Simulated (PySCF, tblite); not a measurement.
Isomers of C7H10F (doublet state), one GFN2-xTB conformer each. Single-point energies are computed at B3LYP/pcH-1 (PySCF, gas phase, no added dispersion term), electronic only. GFN2-xTB treats the open shell by occupation alone, and not every SCF solution was tested for stability.

```
                   SMILES  GFN2-xTB relative energy (kJ/mol)
     C=C[C@H](F)/[C]=C\CC                              173.7
        FC1(C2C[CH]C2)CC1                               84.1
C[C@]12C[CH][C@](F)(C1)C2                                0.0
      C=C1C[C@H](F)[C]1CC                               14.4
```

Conformers: `[CH2:1]=[CH:2][C@H:3]([F:4])/[C:5]=[CH:6]\[CH2:7][CH3:8]` (doublet state) with C1–C2–C3–F4 7°, C2–C3–C5–C6 73°, C5–C6–C7–C8 -116°; `[F:1][C:2]1([CH:3]2[CH2:4][CH:5][CH2:6]2)[CH2:7][CH2:8]1` (doublet state) with F1–C2–C3–C4 -52°; `[CH2:1]=[C:2]1[CH2:3][C@H:4]([F:5])[C:6]1[CH2:7][CH3:8]` (doublet state) with C4–C6–C7–C8 -89°.

Task: What does B3LYP/pcH-1 give for the same structures?

Result: 
| SMILES | B3LYP/pcH-1 E (Eh) | B3LYP/pcH-1 (kJ/mol) | GFN2-xTB (kJ/mol) | point group |
| --- | --- | --- | --- | --- |
| C=C1C[C@H](F)[C]1CC | -372.55091 | 0.0 | 14.4 | C1 |
| C[C@]12C[CH][C@](F)(C1)C2 | -372.53520 | 41.2 | 0.0 | Cs |
| C=C[C@H](F)/[C]=C\CC | -372.51166 | 103.0 | 173.7 | C1 |
| FC1(C2C[CH]C2)CC1 | -372.50928 | 109.3 | 84.1 | Cs |

GFN2-xTB puts C[C@]12C[CH][C@](F)(C1)C2 lowest instead; measured from each level's own lowest isomer, the values differ by up to 70.7 kJ/mol (C=C[C@H](F)/[C]=C\CC: 173.7 against 103.0). As drawn, the highest has a three-membered ring, which the lowest lacks. Neighbours under 21 kJ/mol apart (C=C[C@H](F)/[C]=C\CC and FC1(C2C[CH]C2)CC1) can change places with a better method, another conformer or zero-point energy.

Task: What happens when harmonic zero-point energies from GFN2-xTB frequencies are added?

Result: 
```
                   SMILES  ZPE (kJ/mol)  electronic (kJ/mol)  with ZPE (kJ/mol)
      C=C1C[C@H](F)[C]1CC         386.9                  0.0                0.0
C[C@]12C[CH][C@](F)(C1)C2         391.0                 41.2               45.4
     C=C[C@H](F)/[C]=C\CC         381.8                103.0               97.9
        FC1(C2C[CH]C2)CC1         386.4                109.3              108.8
```

The zero-point energies span 9.2 kJ/mol. The order is unchanged.

Wall time of the runs with 18 atoms in the input, where recorded: PySCF (4 runs), 2 to 3.4 min each. They ran on one thread of AMD EPYC or Intel Xeon at 2.5 GHz (where recorded). Each time covers all that its run computed. Some hosts were shared with other jobs.
